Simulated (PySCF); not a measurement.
C₃H₆FNSi, SMILES C1N[SiH2]/C1=C\F.

Coordinates come from a r2SCAN-D4/def2-SVP optimisation. The structure was generated by enumeration; whether it is a known compound was not checked.

Two levels are set side by side: TDDFT-PBE/def2-SVPD (PySCF) and TDDFT-LC-ωPBE/def2-SVPD (PySCF). Vertical, same geometry. The lowest singlet is HOMO→LUMO 98 % with PBE and HOMO→LUMO+1 83 % with the other functional; states are paired by order. Differences are taken from unrounded values.

```csv
quantity,TDDFT-LC-ωPBE,TDDFT-PBE,TDDFT-PBE minus TDDFT-LC-ωPBE
lowest singlet excitation (eV),6.06,4.37,-1.70
lowest triplet excitation (TDA) (eV),3.87,3.93,0.06
first bright state (f over 0.05) (eV),7.02,6.41,-0.61
its oscillator strength,0.38,0.29,-0.09
```

Functionals without exact exchange tend to place singlet excitations lower, as here. Differences between two approximate levels are no errors against the true value.

Rough cost on one machine, each run with all the roots and properties that it gave: TDDFT-LC-ωPBE against TDDFT-PBE about 6 times.
